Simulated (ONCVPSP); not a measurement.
# Pseudopotential generation for astatine: ONCV, PBE, scalar-relativistic.

At, optimised norm-conserving Vanderbilt (ONCV), made with ONCVPSP 4.0.1 (PBE, scalar-relativistic). Core [Xe] 4f14 5d10, reference 6s2 6p5. Waves: 6s: rc 1.40 bohr, ncon 4, nbas 7, qcut 5.4 1/bohr, 2 projectors, debl 1.3 Ha; 6p: rc 1.90 bohr, ncon 5, nbas 10, qcut 4 1/bohr, 1 projector. Local part: polynomial inside 1.00 bohr (lpopt 5, dvloc0 1 Ha). Core correction: polynomial model core, fcfact 0.6.

All-electron outer shells of the reference configuration (PBE, scalar-relativistic, ld1.x):

```tsv
shell	level (eV)	outermost node (bohr)	outermost maximum (bohr)
5p	-116.83	0.46	0.82
5d	-39.62	0.49	0.97
6s	-19.37	0.93	1.70
6p	-6.67	1.07	2.19
```

(1) Does the generator finish with these settings?

Results:

(1) No. ONCVPSP 4.0.1 stopped with "optimize: ERROR ps0norm > uunorm, code will stop": the continuity conditions at rc already need more norm inside rc than the all-electron wave has, so norm conservation cannot be met. It happened in the s channel.

Cost: the ONCVPSP run behind this lasted 0.24 s of wall time on one thread (processor not recorded).
